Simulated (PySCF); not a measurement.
## Ga(THF)Et3: computed shieldings and shifts

Ga(THF)Et3, C10H23GaO, point group C1.

Cartesian coordinates in Å; atom numbers follow the order of the lines, from 1:
```xyz
35

Ga   -0.3412   -0.1814   -0.9018
O    -0.4121   -0.1635    1.2728
C    -0.1130    1.0294    2.0007
C     1.1151    0.7085    2.8681
C     1.4150   -0.7669    2.5668
C     0.0971   -1.2711    2.0078
H    -0.9901    1.2975    2.6123
H     0.0552    1.8287    1.2677
H     1.9687    1.3542    2.6210
H     0.8857    0.8626    3.9325
H     2.1972   -0.8538    1.7988
H     1.7415   -1.3299    3.4521
H     0.1822   -2.1207    1.3178
H    -0.6191   -1.5339    2.8076
C     1.6492   -0.2609   -1.1134
C     2.0882   -0.2686   -2.5773
H     2.0333   -1.1661   -0.6094
H     2.1096    0.5981   -0.5921
H     3.1844   -0.3223   -2.6986
H     1.6660   -1.1276   -3.1256
H     1.7539    0.6380   -3.1088
C    -1.2566    1.5638   -1.2430
C    -0.3466    2.7678   -1.4676
H    -1.9578    1.7569   -0.4107
H    -1.9066    1.4175   -2.1245
H    -0.9045    3.7034   -1.6472
H     0.3184    2.9567   -0.6068
H     0.3179    2.6185   -2.3340
C    -1.4010   -1.8503   -1.1659
C    -2.8077   -1.8018   -0.5766
H    -0.8464   -2.7230   -0.7761
H    -1.4565   -2.0193   -2.2573
H    -3.3914   -2.7186   -0.7717
H    -2.7859   -1.6609    0.5172
H    -3.3872   -0.9576   -0.9854
```

GIAO calculations in PySCF 2.14 on the PBE0-D3(BJ)/def2-SVP structure: isolated species, non-relativistic, equivalent atoms averaged; basis pcSseg-1 (pcSseg-2 on Ga).

Task: Give the isotropic shieldings (ppm) with B3LYP, PBE, PBE0.

Result: 
| atoms | environment | B3LYP | PBE | PBE0 |
| --- | --- | --- | --- | --- |
| Ga1 | Ga bonded to 3 C, O | 1258 | 1209 | 1290 |
| O2 | oxygen bonded to 2 C, Ga | 261.8 | 250.9 | 268.6 |
| C3/C6 | carbon bonded to C, O, 2 H | 108.4 | 107.8 | 114.8 |
| C4/C5 | carbon bonded to 2 C, 2 H | 152.0 | 152.2 | 158.0 |
| C16/C23/C30 | carbon bonded to C, 3 H | 166.2 | 167.1 | 172.1 |
| C15/C22/C29 | carbon bonded to C, Ga, 2 H | 173.4 | 173.1 | 180.4 |
| H7/H8/H13/H14 | hydrogen on a carbon bonded to C, O | 27.60 | 27.31 | 27.51 |
| H9/H10/H11/H12 | hydrogen on a carbon bonded to 2 C | 29.64 | 29.41 | 29.53 |
| H19/H20/H21/H26/H27/H28/H33/H34/H35 | hydrogen on a carbon bonded to C | 30.23 | 30.02 | 30.15 |
| H17/H18/H24/H25/H31/H32 | hydrogen on a carbon bonded to C, Ga | 31.16 | 30.83 | 31.08 |
| HOMO–LUMO gap (eV) | – | 6.45 | 4.92 | 6.97 |

Task: And the chemical shifts, against references computed in the same way?

Result: 
| atoms | nucleus, reference | B3LYP | PBE | PBE0 |
| --- | --- | --- | --- | --- |
| Ga1 | 71Ga, [Ga(H2O)6]3+ | 541 | 538 | 527 |
| O2 | 17O, H2O | 72.2 | 83.7 | 66.0 |
| C3/C6 | 13C, TMS | 70.8 | 72.3 | 69.7 |
| C4/C5 | 13C, TMS | 27.2 | 27.8 | 26.4 |
| C16/C23/C30 | 13C, TMS | 13.0 | 12.9 | 12.3 |
| C15/C22/C29 | 13C, TMS | 5.9 | 6.9 | 4.1 |
| H7/H8/H13/H14 | 1H, TMS | 3.79 | 3.89 | 3.76 |
| H9/H10/H11/H12 | 1H, TMS | 1.74 | 1.78 | 1.74 |
| H19/H20/H21/H26/H27/H28/H33/H34/H35 | 1H, TMS | 1.15 | 1.17 | 1.12 |
| H17/H18/H24/H25/H31/H32 | 1H, TMS | 0.23 | 0.37 | 0.18 |

Task: Which part of the shielding of Ga1 depends on the functional?

Result: Diamagnetic: B3LYP 2648, PBE 2649, PBE0 2648 ppm; paramagnetic: B3LYP -1391, PBE -1440, PBE0 -1358 ppm. The diamagnetic part, set mainly by inner electrons, hardly moves; the paramagnetic part goes with low-lying magnetically allowed excitations and carries the spread.

Relativistic effects, spin–orbit coupling among them, are left out; they matter for Ga and for the light atoms bonded to it. Experimental scales use liquid or dissolved standards, which lie at an offset from isolated H2O (liquid H2O: subtract about 36 ppm).

Wall-clock times with 35 atoms in the input: B3LYP/pcSseg-1 Ga:pcSseg-2 NMR shielding, 68 s; PBE0/pcSseg-1 Ga:pcSseg-2 NMR shielding, 83 s; PBE/pcSseg-1 Ga:pcSseg-2 NMR shielding, 86 s. They ran on 2 threads of AMD EPYC 9R45. This isn't a like-for-like benchmark. The hosts were shared, so the times are rough.
